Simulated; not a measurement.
Correlation energies from several functionals, in hartree. Species: Au+ [Xe] 4f14 5d10; Ba [Xe] 6s2; Se4+ [Ar] 3d10 4s2; Rb4+ [Ar] 3d10 4s2 4p3; Br2+ [Ar] 3d10 4s2 4p3. Method: non-relativistic Kohn-Sham, PBE, spin-polarised, spherical densities, point nucleus; computed with a radial shooting solver on a logarithmic mesh with Libxc functionals. Every spin shell is full or empty, so the densities are truly spherical. Functionals are evaluated on that one density, not self-consistently.

| functional | Au+ | Ba | Se4+ | Rb4+ | Br2+ |
|---|---|---|---|---|---|
| PW92 | -8.1735 | -5.3562 | -2.8619 | -3.1305 | -3.0374 |
| VWN5 | -8.2070 | -5.3786 | -2.8753 | -3.1455 | -3.0520 |
| PZ | -8.1797 | -5.3572 | -2.8592 | -3.1246 | -3.0315 |
| Wigner | -4.2345 | -2.9696 | -1.6153 | -1.7029 | -1.6903 |
| Chachiyo | -8.0836 | -5.2879 | -2.8223 | -3.0851 | -2.9919 |
| PBEsol | -5.3874 | -3.4026 | -1.7127 | -1.8860 | -1.8425 |
| LYP | -4.2628 | -2.8321 | -1.5123 | -1.6388 | -1.6039 |
| P86 | -5.4045 | -3.4225 | -1.7039 | -1.8776 | -1.8308 |
| AM05 | -7.7022 | -4.9953 | -2.6422 | -2.8971 | -2.8080 |
| OP (B88) | -4.1844 | -2.7457 | -1.4628 | -1.5782 | -1.5432 |
| TPSS | -4.8136 | -3.0117 | -1.4987 | -1.6499 | -1.6123 |
| SCAN | -4.8464 | -3.0165 | -1.5050 | -1.6505 | -1.6145 |
| r2SCAN | -4.8593 | -3.0357 | -1.5162 | -1.6646 | -1.6274 |
| B95 | -5.9658 | -3.6881 | -1.8313 | -2.0137 | -1.9432 |
| Tao-Mo | -4.7083 | -2.9105 | -1.4306 | -1.5760 | -1.5377 |

Run times: 5 timed runs behind this needed 0.19 to 0.31 s of wall time each (median 0.19 s), on one thread (processor not recorded).
